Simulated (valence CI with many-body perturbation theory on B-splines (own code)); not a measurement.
# Rn²¹⁺: magnetic and hyperfine properties of the levels

Calculated by relativistic CI+MBPT: five valence electrons over a frozen Dirac-Fock core [Kr] 4d10 4f14, a basis of 9 s, 9 p, 8 d, 6 f, 3 g, 1 h functions for each j, with the one-electron correlation potential Σ1 (screened to all orders), the two-electron term Σ2, the three-electron term Σ3, Breit, model QED; selected single and double excitations, second order for the rest (own B-spline code, finite nucleus).

No measured levels were compared; by estimate levels hold to about 250 cm⁻¹ or 0.2 % of their energy and the worst to 1 %, as in measured heavy ions of charge 2 to 7; those with d or f electrons hold less well. The list stops below the first excitations out of the core.

A/g_I is the dipole constant over the nuclear g factor μ/I (μ in nuclear magnetons, uniformly magnetised nucleus), B/Q the quadrupole constant per barn. Both hold the static response of the core; the bare values leave it out. Large factors of s and p1/2 electrons are usually good to 5 to 10 %; those of open d and f shells near neutrality can be off by tens of per cent, and small factors of p3/2, d and f electrons come from cancelling terms and can be off by a factor of two or in sign, in half-filled shells by more. B is blank for J = 1/2, where it vanishes, and for nearly pure S terms. Energies count from the lowest level.

Levels are named by their leading jj configuration (3d3/2^4 stands for four electrons in 3d with j = 3/2), which in mixed levels can hold well under half, so a name can repeat and another be missing.

| Level | E (cm⁻¹) | g | A/g_I (MHz) | A/g_I bare | B/Q (MHz/b) | B/Q bare |
| --- | --- | --- | --- | --- | --- | --- |
| (5s^2 5p1/2^2 5p3/2) J=3/2 | 0 | 1.375 | 18600 | 16800 | 38600 | 36200 |
| (5s^2 5p1/2 5p3/2^2) J=3/2 | 309960 | 1.454 | -23200 | -23300 | 6590 | 6220 |
| (5s^2 5p1/2 5p3/2^2) J=5/2 | 333030 | 1.199 | 62600 | 59200 | -59.6 | -38.6 |
| (5s^2 5p1/2 5p3/2^2) J=1/2 | 362260 | 0.663 | 235000 | 225000 |  |  |
| (5s^2 5p3/2^3) J=3/2 | 676770 | 1.302 | 20100 | 18400 | -45400 | -42700 |
| (5s^2 5p1/2^2 5d3/2) J=3/2 | 677960 | 0.804 | 4240 | 3970 | 3550 | 2790 |

Timing: the run behind this needed 2.1 min on one thread of Arm Neoverse V1. The host was shared with other jobs.
